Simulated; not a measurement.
Results of a calculation; reference values are marked as such.
Code: a radial shooting solver on a logarithmic mesh with Libxc functionals. Model: scalar-relativistic Kohn-Sham, LB94 model potential, spin-polarised, spherical densities, finite nucleus; open shells are filled with parallel spins first (spin-orbit coupling, left out, can overturn this in heavy ions); Fermi nuclear charge, rms radius of each element as measured or else 0.836 A^(1/3) + 0.57 fm. Response by self-consistent Sternheimer equations with the Hartree and adiabatic LDA kernel, the relativistic mass of each level held fixed and spin-orbit coupling left out. For heavy and open-shell atoms this level of theory can miss by tens of per cent. Estimate the static dipole polarisabilities of Gd2+ ([Xe] 4f7 5d1) and Ta2+ ([Xe] 4f14 5d3) and the C6 coefficients of the three pairs.

Answer. alpha = 11.32 and 12.83 bohr^3; C6 = 67.40 (Gd2+-Gd2+), 70.00 (Gd2+-Ta2+), 73.02 (Ta2+-Ta2+) hartree bohr^6.

Of two timed runs behind this, the shorter took 3.3 s of wall time and the longer 3.4 s, on one thread (processor not recorded).
